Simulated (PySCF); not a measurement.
A PySCF script (with the pyscf-properties extension) for the NMR shieldings of SMILES C([Si@H]([C@@H](C)CS)F)[SiH3], C4H13FSSi2, on a GFN2-xTB geometry:

```python
import basis_set_exchange as bse
import numpy as np
from pyscf import gto, dft
from pyscf.prop import nmr

atoms = """
C    -1.692498   -1.420291    0.809329
C    -1.281902   -0.391354   -0.241704
C    -2.409641    0.606448   -0.480356
S    -2.758890    1.684289    0.954852
Si    0.364793    0.462496    0.213526
F     0.478742    1.737924   -0.788524
C     1.845950   -0.664701   -0.094944
Si    3.522390    0.233491   -0.037161
H    -0.904649   -2.154645    0.958405
H    -1.888674   -0.929568    1.759898
H    -2.598051   -1.943676    0.504386
H    -1.147734   -0.920746   -1.194668
H    -3.350522    0.086144   -0.668136
H    -2.190959    1.257597   -1.324667
H    -1.797454    2.571226    0.716940
H     0.361809    1.070932    1.537074
H     1.847284   -1.460325    0.648562
H     1.744514   -1.154947   -1.063744
H     3.599328    1.215082   -1.116029
H     4.587344   -0.761182   -0.201132
H     3.659898    0.892749    1.262324
"""
names = dict.fromkeys(["C", "S", "Si", "F", "H"], "pcSseg-1")
basis = {el: gto.basis.parse(bse.get_basis(n, elements=[el], fmt="nwchem")) for el, n in names.items()}
mol = gto.M(atom=atoms, basis=basis, charge=0, verbose=0)
mf = dft.RKS(mol, xc="PBE0")
mf.grids.level = 2
mf.grids.alignment = dft.numint.BLKSIZE   # the property module wants whole blocks of grid points
mf.conv_tol = 1e-9
mf.kernel()

calc = nmr.RKS(mf)   # GIAO
C = mf.mo_coeff
Co = C[:, mf.mo_occ > 0]
resp = mf.gen_response(singlet=True, hermi=2)
def vind(x):   # induced exchange potential for any number of trial vectors
    d = np.einsum("pi,xij,qj->xpq", C, 2 * x.reshape(-1, C.shape[1], Co.shape[1]), Co, optimize=True)
    return np.einsum("xpq,pi,qj->xij", resp(d - d.transpose(0, 2, 1)), C, Co, optimize=True).ravel()
mo1, _ = nmr.rhf.solve_mo1(calc, with_cphf=vind)
sigma = calc.kernel(mo1)
for i, s in enumerate(sigma):   # ppm
    print("%2d %-2s %9.2f" % (i, mol.atom_pure_symbol(i), np.trace(s) / 3))
```

Q: Give the expected output.

A: 
```
 0 C     174.30
 1 C     155.81
 2 C     152.09
 3 S     625.31
 4 Si    325.32
 5 F     380.96
 6 C     194.91
 7 Si    425.36
 8 H      30.93
 9 H      29.88
10 H      30.91
11 H      30.30
12 H      29.47
13 H      28.23
14 H      30.01
15 H      26.40
16 H      32.09
17 H      31.66
18 H      27.64
19 H      27.60
20 H      27.73
```

These numbers come from an equivalent density-fitted implementation of the same equations, which agrees with the script to about 0.01 ppm for H and up to a few tenths of a ppm for heavy atoms, so last digits may differ.

Q: Turn these shieldings into chemical shifts. Referencing at the same level of theory: ¹³C (σref 186.93) and ²⁹Si (σref 349.16) and ¹H (σref 31.72) vs TMS; CS2 for ³³S (σref 503.73); CFCl3 for ¹⁹F (σref 170.95).

A: Averaging equivalent atoms: C 2: 34.8; C 1: 31.1; C 0: 12.6; C 6: -8.0; S 3: -122; Si 4: 23.8; Si 7: -76.2; F 5: -210.0; H 15: 5.32; H 18/19/20: 4.06; H 13: 3.49; H 12: 2.25; H 14: 1.70; H 11: 1.42; H 8/9/10: 1.14; H 17: 0.06; H 16: -0.37 ppm. Unscaled 19F shifts against computed CFCl3 carry errors that often reach 10 to 50 ppm.

Size and cost of the density-fitted run: 222 basis functions, 2.4 min wall time on 1 thread of an Intel Xeon, shared host; peak memory 1.1 GiB.
